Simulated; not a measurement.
Values are calculated unless marked as measured or tabulated.
Rf5+, 99 electrons, occupied as [Rn] 5f13. Level of theory: scalar-relativistic Kohn-Sham, exchange-only r2SCAN, spin-polarised, spherical densities, finite nucleus; open shells are filled with parallel spins first (spin-orbit coupling, left out, can overturn this in heavy ions); meta-GGA in the generalised Kohn-Sham scheme; Fermi nuclear charge, rms radius 5.95 fm (estimated from 0.836 A^(1/3) + 0.57 fm) (a radial shooting solver on a logarithmic mesh with Libxc functionals).

Local quantities along the radius. ELF = 1/(1 + alpha^2) is the electron localisation function; alpha = (tau - tau_W)/tau_unif compares the Pauli kinetic energy density with that of the uniform gas (summed over spins); -r V(r) is the screened charge that the Kohn-Sham potential of spin up presents (atomic units); 4 pi r^2 rho is in e/bohr; r v_xc is r times the local exchange-correlation potential of spin up (hartree bohr, multiplicative part alone). tau is taken from the large components.

| r (bohr) | ELF | alpha | -r V(r) | 4 pi r^2 rho | r v_xc |
|---|---|---|---|---|---|
| 0.001148 | 1.000 | 0.02106 | 103.2 | 50.55 | -0.2323 |
| 0.001544 | 0.999 | 0.02678 | 102.8 | 68.54 | -0.2734 |
| 0.002059 | 0.999 | 0.03557 | 102.4 | 89.51 | -0.3208 |
| 0.002747 | 0.997 | 0.05031 | 101.9 | 112.6 | -0.3752 |
| 0.003664 | 0.994 | 0.07702 | 101.2 | 134.7 | -0.4361 |
| 0.004886 | 0.983 | 0.1299 | 100.3 | 151.5 | -0.5033 |
| 0.006517 | 0.944 | 0.2441 | 99.13 | 157.7 | -0.5775 |
| 0.008692 | 0.799 | 0.5016 | 97.65 | 151.6 | -0.6265 |
| 0.01159 | 0.502 | 0.9968 | 95.66 | 139.2 | -0.5514 |
| 0.01559 | 0.335 | 1.409 | 93.27 | 136.7 | -0.6372 |
| 0.02079 | 0.460 | 1.084 | 90.37 | 159.4 | -0.7534 |
| 0.02773 | 0.694 | 0.6638 | 86.89 | 197.4 | -0.9660 |
| 0.03698 | 0.738 | 0.5957 | 82.59 | 211.9 | -1.071 |
| 0.04932 | 0.511 | 0.9782 | 77.41 | 184.9 | -1.035 |
| 0.06579 | 0.354 | 1.350 | 71.39 | 169.2 | -0.9869 |
| 0.08774 | 0.608 | 0.8028 | 64.94 | 201.0 | -1.408 |
| 0.117 | 0.670 | 0.7020 | 57.58 | 197.2 | -1.525 |
| 0.1573 | 0.345 | 1.377 | 49.26 | 142.3 | -1.267 |
| 0.2099 | 0.537 | 0.9294 | 41.44 | 151.0 | -1.674 |
| 0.2799 | 0.703 | 0.6500 | 33.67 | 144.7 | -1.849 |
| 0.3733 | 0.364 | 1.321 | 26.29 | 77.70 | -1.376 |
| 0.4979 | 0.457 | 1.090 | 20.23 | 58.87 | -1.581 |
| 0.6641 | 0.633 | 0.7616 | 14.91 | 54.12 | -1.780 |
| 0.8857 | 0.481 | 1.039 | 10.67 | 33.47 | -1.551 |
| 1.181 | 0.508 | 0.9836 | 8.073 | 18.67 | -1.448 |
| 1.588 | 0.520 | 0.9612 | 6.553 | 7.762 | -1.149 |
| 2.118 | 0.244 | 1.762 | 5.625 | 1.724 | -0.5698 |
| 2.825 | 0.021 | 6.857 | 5.231 | 0.1539 | -0.2282 |
| 3.768 | 0.000 | 65.03 | 5.077 | 0.004169 | -0.07736 |

On this mesh the ELF has minima near r = 0.016, 0.066, 0.16, 0.43, 1.0 bohr, which separate the shells, and maxima near 0.032 (0.75), 0.10 (0.69), 0.28 (0.70), 0.66 (0.63), 1.4 (0.54).

The calculation behind this took 0.37 s on one thread (processor not recorded).
